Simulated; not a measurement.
All-electron atom: Sb II in [Kr] 4d10 5s2 5p2. All-electron calculation, Dirac Kohn-Sham, BLYP, spin-unpolarised, spherical densities, finite nucleus; open shells fill j = l - 1/2 first; Fermi nuclear charge, rms radius 4.6802 fm. Program: a radial shooting solver on a logarithmic mesh with Libxc functionals.

Spin-orbit splittings of the eigenvalues, e(l+1/2) - e(l-1/2), with zeta = 2 splitting/(2l+1) and mean radii in bohr:

\begin{tabular}{lrrrrr}
shell & occ. & splitting (eV) & zeta (eV) & <r> j=l-1/2 & <r> j=l+1/2 \\ \hline
2p & 6 & 251.9 & 168.0 & 0.1032 & 0.1087 \\
3p & 6 & 46.47 & 30.98 & 0.3209 & 0.3322 \\
3d & 10 & 9.661 & 3.864 & 0.3034 & 0.3070 \\
4p & 6 & 8.622 & 5.748 & 0.8323 & 0.8616 \\
4d & 10 & 1.247 & 0.4990 & 1.022 & 1.035 \\
5p & 2 & 0.7319 & 0.4880 & 2.620 & 2.727 \\
\end{tabular}

Time and hardware: the run behind this took 0.19 s of wall time on one thread (processor not recorded).
